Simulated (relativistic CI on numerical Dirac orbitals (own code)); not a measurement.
# Ts98+: computed level list

Calculated at this level of theory: Dirac-Coulomb-Breit CI, orbitals from a KLI potential per configuration, model QED (radiative potential, 1s self-energy scaled to tabulated hydrogen-like ionisation energies up to Z = 110 and extrapolated), unscaled Slater integrals (own radial code, finite nucleus).

Configuration list (outside the closed core [Ne]): 3s2.3p6.3d, 3s2.3p5.3d2, 3s.3p6.3d2, 3s2.3p6.4s, 3s2.3p6.4p, 3s2.3p6.4d, 3s2.3p5.3d.4s, 3s2.3p6.4f, 3s2.3p5.3d.4p, 3s2.3p5.3d.4d, 3s2.3p6.5s, 3s2.3p5.3d.4f, 3s2.3p6.5p, 3s.3p6.3d.4s, 3s2.3p6.5d, 3s2.3p6.5f, 3s2.3p6.5g, 3s.3p6.3d.4p, 3s.3p6.4s2, 3s2.3p5.3d.5s, 3s2.3p6.6s, 3p6.3d3, 3p5.3d4, 3p5.3d3.4s, 3p6.3d2.4s, 3p5.3d2.4s2. Double excitations out of closed p, d and f shells are left out; levels of such configurations are missing from the list, as are those of other unlisted configurations, and high levels can miss mixing partners. These lack a partner that the ground configuration has and come out too high: 3s2.3p5.3d.4p, 3s2.3p5.3d.4d, 3s2.3p5.3d.4f, 3s2.3p5.3d.5s.

The lowest level is 3s2.3p6.3d 2D_3/2, with 100 % of that term; Hund's rules for 3s2.3p6.3d give 2D with J = 3/2, in agreement.

```csv
No.,Configuration,Term,J,E (eV),%,Lifetime (s)
1,3s2.3p6.3d,2D,3/2,0.00,100,
2,3p5.3d2(3F),4D°,3/2,471.11,32,9.52e-11
3,3p5.3d2(3F),4D°,1/2,481.69,72,1.22e-11
4,3p5.3d2(3F),2G°,7/2,482.84,36,3.84e-02
5,3p5.3d2(3F),4F°,5/2,482.84,30,2.46e-11
6,3p5.3d2(1S),2P°,3/2,532.70,39,4.86e-11
7,3s2.3p6.3d,2D,5/2,639.19,100,7.03e-10
8,3p5.3d2(3F),4D°,5/2,1097.68,48,3.66e-10
9,3p5.3d2(3F),4G°,9/2,1101.10,69,4.82e-10
10,3p5.3d2(3F),4F°,7/2,1110.03,49,2.61e-11
11,3p5.3d2(1G),2H°,11/2,1117.92,78,7.83e-07
12,3p5.3d2(3F),4D°,3/2,1119.64,49,4.60e-12
13,3p5.3d2(3P),4P°,5/2,1121.02,40,1.48e-11
14,3p5.3d2(3F),2G°,7/2,1123.53,42,1.17e-10
15,3p5.3d2(3P),2S°,1/2,1139.27,38,5.18e-11
16,3p5.3d2(1G),2G°,7/2,1144.99,37,4.82e-11
17,3p5.3d2(3P),4D°,5/2,1149.46,52,3.10e-11
18,3p5.3d2(1G),2G°,9/2,1151.62,66,2.44e-08
19,3p5.3d2(3P),4S°,3/2,1158.01,40,4.15e-11
20,3p5.3d2(3F),2D°,3/2,1190.21,49,8.34e-14
21,3p5.3d2(1G),2F°,5/2,1197.31,80,7.79e-14
22,3p5.3d2(3P),2P°,1/2,1207.37,73,7.43e-14
23,3p5.3d2(3F),4G°,11/2,1736.79,78,3.68e-10
24,3p5.3d2(1D),2D°,5/2,1755.22,53,4.13e-11
25,3p5.3d2(3F),4F°,9/2,1757.02,53,3.54e-10
26,3p5.3d2(1D),2F°,7/2,1765.17,51,6.68e-13
27,3p5.3d2(1D),2P°,1/2,1780.16,60,1.34e-10
28,3p5.3d2(3F),2F°,7/2,1803.20,48,2.33e-13
29,3p5.3d2(1S),2P°,3/2,1822.72,50,1.93e-12
30,3p5.3d2(3F),2D°,5/2,1840.23,59,6.49e-14
31,3p5.3d2(1S),2P°,3/2,1843.12,63,8.47e-14
32,3p5.3d2(3F),4G°,5/2,4243.80,48,1.41e-14
33,3p5.3d2(1S),2P°,1/2,4329.01,53,4.41e-15
34,3p5.3d2(3F),2D°,3/2,4336.15,46,2.20e-15
35,3s.3d2(3F),4F,3/2,4677.98,70,2.04e-15
36,3s.3d2(3F),2F,5/2,4697.00,34,2.00e-15
37,3s.3d2(3P),4P,1/2,4737.69,44,2.02e-15
38,3p5.3d2(3F),4G°,7/2,4870.60,50,7.79e-13
39,3p5.3d2(3P),2D°,5/2,4875.43,24,1.05e-13
40,3p5.3d2(3P),4D°,3/2,4886.98,41,2.49e-13
41,3p5.3d2(1G),2H°,9/2,4893.63,57,1.99e-12
42,3p5.3d2(3P),4P°,1/2,4894.00,49,1.98e-12
43,3p5.3d2(3F),2D°,5/2,4950.33,31,3.42e-15
44,3p5.3d2(1G),2F°,7/2,4957.67,52,3.54e-15
45,3p5.3d2(3P),2P°,3/2,4970.17,37,3.35e-15
```

Energies count from the lowest computed level; ° marks odd parity; lifetimes are radiative, by E1, M1, E2, M2, E3 decay to levels of this space only. Percentages are summed over parent terms; the parents shown are those of the largest component, closed shells are left out there.

The mean weight of the leading LS term, summed over parents, in these 45 levels is 53 %, and that of the leading jj configuration (from the same eigenvectors) 100 %, so jj coupling describes them better and the LS labels are nominal.

At this charge energies of transitions that change n are usually good to better than 1 %, and those within a shell (Δn = 0) to a few per cent.

LS names give the leading component of a level, which can be under half, so a name can repeat, a term be missing and a line seem to break the LS rules.

The run behind this took 2.1 s on one thread of Arm Neoverse V1. The host was shared, so the time is rough.
